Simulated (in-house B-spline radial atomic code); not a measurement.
The outermost shell (largest non-relativistic mean radius) with and without relativity; Dirac values are averaged over j. Computed with a B-spline radial code for spherical atoms: non-relativistic Hartree-Fock and Dirac-Hartree-Fock, averages of the configuration (point nuclei without relativity, finite nuclei with it).

```
 ion           configuration  outermost shell  radius non-relativistic (bohr)  radius Dirac (bohr)  radius change (%)  level non-relativistic (eV)  level Dirac (eV)  spin-orbit splitting (eV)
Ne4+            [He] 2s2 2p2               2s                         0.76643              0.76522           -0.15895                     -143.691           -143.91                          -
Sc4+            [Ne] 3s2 3p5               3p                          1.0962               1.0945           -0.15372                      -92.640           -92.701                    0.60697
Cd4+                [Kr] 4d8               4d                          1.1412               1.1484            0.62837                      -72.143           -71.288                    0.86323
Pr4+                [Xe] 4f1               5p                          1.6427               1.6179            -1.5077                      -66.871           -67.655                     3.6836
Gd4+                [Xe] 4f6               5p                          1.5144               1.4803             -2.256                      -72.538           -74.045                     5.2247
Ho4+                [Xe] 4f9               5p                          1.4509               1.4115            -2.7142                      -75.672           -77.672                     6.3363
 W4+           [Xe] 4f14 5d2               5d                          1.6418               1.6654             1.4414                      -50.865           -49.529                    0.91663
Re4+           [Xe] 4f14 5d3                ?                               ?                    ?                  ?                            ?                 ?                          ?
Au4+           [Xe] 4f14 5d7               5d                          1.3608               1.3762             1.1288                      -63.734           -62.093                     1.9912
Tl4+           [Xe] 4f14 5d9                ?                               ?                    ?                  ?                            ?                 ?                          ?
At4+  [Xe] 4f14 5d10 6s2 6p1                ?                               ?                    ?                  ?                            ?                 ?                          ?
Mt4+           [Rn] 5f14 6d5               6d                          1.6627               1.7004             2.2625                      -54.164           -51.588                     2.6081
```

Question: Fill in the row of Re4+.

Answer: outermost shell: 5d; radius non-relativistic (bohr): 1.5748; radius Dirac (bohr): 1.5964; radius change (%): 1.3711; level non-relativistic (eV): -53.439; level Dirac (eV): -52.042; spin-orbit splitting (eV): 1.0974.

Question: Fill in the row of Tl4+.

Answer: outermost shell: 5d; radius non-relativistic (bohr): 1.2772; radius Dirac (bohr): 1.2904; radius change (%): 1.0289; level non-relativistic (eV): -68.911; level Dirac (eV): -67.143; spin-orbit splitting (eV): 2.5514.

Question: Fill in the row of At4+.

Answer: outermost shell: 6p; radius non-relativistic (bohr): 2.2718; radius Dirac (bohr): 2.1895; radius change (%): -3.6206; level non-relativistic (eV): -45.700; level Dirac (eV): -47.027; spin-orbit splitting (eV): 4.539.

Timing: 24 timed runs behind this took 0.02 to 2.8 s of wall time each (median 0.46 s), on one thread (processor not recorded).
